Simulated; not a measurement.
A geometry relaxed with PBE0-D3(BJ)/def2-SVP, charge 0, multiplicity 1:

```xyz
24

C      3.3575    -1.2766    -0.5706
H     -3.0841    -1.9011     1.2793
S      1.9771     0.8593    -0.8271
C      2.0523    -1.6032    -0.1322
C      3.4677     0.0289    -0.9782
H     -1.4610     2.6104     1.0177
H     -0.4186     1.5534    -1.7596
C     -1.1801     0.6589     0.0917
C     -1.3605     1.1579    -1.3503
C     -2.3163    -1.2269     0.8962
H     -2.1092     1.9642    -1.3839
H      0.2447     2.2070     0.7049
H     -1.7008     0.3404    -2.0027
C     -2.4758     0.0774     0.5927
C     -0.7241     1.7926     1.0228
H     -0.5403    -2.6140     0.7898
H      1.7656    -2.5899     0.2322
C     -0.9411    -1.6116     0.6318
C     -0.2410    -0.5413     0.1616
H      4.1903    -1.9809    -0.5846
H     -0.6182     1.4268     2.0546
H     -3.3901     0.6669     0.6790
C      1.1599    -0.5464    -0.2046
H      4.3459     0.5478    -1.3593
```

Question: Write the SMILES of this molecule.

Answer: `CC1(C)C=CC=C1c1cccs1`
